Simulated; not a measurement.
Reactions of CH₅BFNSi (`FBC1N[SiH2]1`).

Gas-phase electronic energies from the program, PBE0-D4/def2-TZVP geometries. CCSD(T)/CBS adds triple-zeta CCSD(T) − MP2 to the extrapolated MP2 energy (def2 sets, frozen cores). This one scheme is used for every species, atoms too. No spin–orbit coupling; open shells (•) take unrestricted orbitals. Spin–orbit coupling would lower the free atoms: a little for B, C, F, Si. For Se outer-core shells are correlated without core-valence functions, so the limit isn't a true one: a few kJ/mol of doubt a bond, and 10 to 20 or more in all where bonds break to atoms. Scalar relativity is left out up to krypton. Each species was taken in one conformer, which may not be the lowest. Close contacts that the SMILES don't draw, and that count in the energies: F···Al 2.04 Å in `[OH][AlH][S]BF`.

```json
{"reaction": "`FBC1N[SiH2]1` + H₂ → `C1N[SiH2]1` + `BF`", "CCSD/CBS(def2) (kJ/mol)": "13"}
{"reaction": "`FBC1N[SiH2]1` + H–F → `FC1N[SiH2]1` + `BF`", "CCSD/CBS(def2) (kJ/mol)": "108"}
{"reaction": "`FBC1N[SiH2]1` + `N=CO` → `O/C=N/BF` + `C1N[SiH2]1`", "CCSD/CBS(def2) (kJ/mol)": "-54"}
{"reaction": "`FBC1N[SiH2]1` + H–F → `FBF` + `C1N[SiH2]1`", "CCSD/CBS(def2) (kJ/mol)": "-126"}
{"reaction": "`FBC1N[SiH2]1` + `OC(F)(F)F` → `FBOC(F)(F)F` + `C1N[SiH2]1`", "CCSD/CBS(def2) (kJ/mol)": "-96"}
{"reaction": "`FBC1N[SiH2]1` + `[OH][AlH][SH]` → `[OH][AlH][S]BF` + `C1N[SiH2]1`", "CCSD/CBS(def2) (kJ/mol)": "-54"}
{"reaction": "`FBC1N[SiH2]1` → B• + C• + F• + 5 H• + N• + Si•", "CCSD/CBS(def2) (kJ/mol)": "3633"}
{"reaction": "`FBC1N[SiH2]1` + `BO` → `BOBF` + `C1N[SiH2]1`", "CCSD/CBS(def2) (kJ/mol)": "-91"}
{"reaction": "`FBC1N[SiH2]1` + `CC[SeH]` → `CC[Se]BF` + `C1N[SiH2]1`", "CCSD/CBS(def2) (kJ/mol)": "-42"}
{"reaction": "`FBC1N[SiH2]1` + NH₃ → `NBC1N[SiH2]1` + H–F", "CCSD/CBS(def2) (kJ/mol)": "18"}
```

(1) Give the CCSD(T)/CBS values in the same order. (An estimate is asked.)

Largest T1 diagnostic: 0.015, for `O/C=N/BF`.

## Answers

(1) The program gave: 19, 112, -52, -122, -93, -57, 3694, -86, -43, 17 kJ/mol.

Wall times of runs on species here (2 to 12 atoms): PBE0-D4/def2-TZVP relaxation (19 runs), 0.15 to 71 s each; PBE0-D4/def2-TZVP vibrational analysis (16 runs), 0.15 s to 2.9 min each. They ran on 2 to 4 threads of various AMD EPYC, Arm Neoverse and Intel Xeon processors (where recorded). Some hosts were shared, so the times are rough. The program was a development build.
